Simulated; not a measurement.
System: CH₇OSi₂ (charge 0, doublet). SMILES: C[SiH]O[SiH3]
Geometry: optimised at B3LYP-D3(BJ)/def2-TZVP.

Wanted: atomisation energy, in kcal/mol. Terms: atomisation electronic, to ground-state atoms; LANL2DZ with its own core potentials from Na on; six Cartesian d functions in 6-31G* and its kin unless marked 5d; 6-311+G** with 5d, 6d on Na to Ar; non-relativistic; dispersion terms only where a functional's name holds one; UHF or UKS for open shells; spin-orbit terms left out; valence correlation only. CBS(X,Y): correlation extrapolated as X^-3; Hartree-Fock from the larger set. Ab initio and DFT rows: single points at B3LYP-D3(BJ) geometries.

Coupled cluster is a level with limits of its own, used here on species with T1 under 0.025 (0.045 for open shells) and stable references: CCSD(T)/CBS(cc-pV(T+d)Z,cc-pV(Q+d)Z).

Value to compare with, CCSD(T)/CBS(cc-pV(T+d)Z,cc-pV(Q+d)Z): 907.4 kcal/mol.

| level | program | atomisation energy (kcal/mol) | difference |
|---|---|---|---|
| B3LYP/STO-3G | unnamed code | 1090.3 | 182.9 |
| B3LYP/3-21G | unnamed code | 849.8 | -57.6 |
| B3LYP/LANL2DZ | unnamed code | 846.8 | -60.6 |
| B3LYP/6-31G | unnamed code | 817.2 | -90.2 |
| B3LYP/6-31G* | unnamed code | 882.4 | -25.0 |
| B3LYP/6-31+G* | unnamed code | 879.8 | -27.6 |
| B3LYP/6-31G** | unnamed code | 888.2 | -19.2 |
| B3LYP/def2-SVP | unnamed code | 887.4 | -20.0 |
| B3LYP/cc-pVDZ | unnamed code | 864.1 | -43.3 |
| B3LYP/6-311+G** | unnamed code | 881.1 | -26.3 |
| B3LYP/def2-TZVPD | unnamed code | 896.1 | -11.3 |

Among the 10 habitual levels, B3LYP/STO-3G lies farthest from CCSD(T)/CBS(cc-pV(T+d)Z,cc-pV(Q+d)Z) (182.9 kcal/mol) and B3LYP/6-31G** nearest (-19.2); 1 of 10 lie above it, and their mean absolute difference is 55.3 kcal/mol, the median 35.5. One case shows no general order.

The sets are all those run for this method; left out are runs that failed, that the program found above a lower state of the same kind, or whose <S^2> lies over 0.5 above the pure value.
